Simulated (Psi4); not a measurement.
Input for Psi4:
```
memory 2 GB

molecule {
0 2
  C     0.11969841    0.72071728   -0.00763830
  N    -0.08484190   -0.65766184    0.00683957
  H    -0.51938453   -1.00090422    0.85240262
  H    -0.52837018   -1.01721263   -0.82720202
  H     0.46666690    1.15768540    0.90941225
  H     0.45679066    1.13976065   -0.93666007
}

set basis 6-311g**
set reference uks

energy('b3lyp')
print_variables()
```

What does this run give for the number of basis functions, nuclear repulsion energy, <S^2>?


```yaml
number_of_basis_functions: 60
nuclear_repulsion_energy: 37.2573 Eh
"<S^2>": 0.753
```

The <S^2> value belongs to the state on which the SCF converged, which isn't shown to be the lowest.
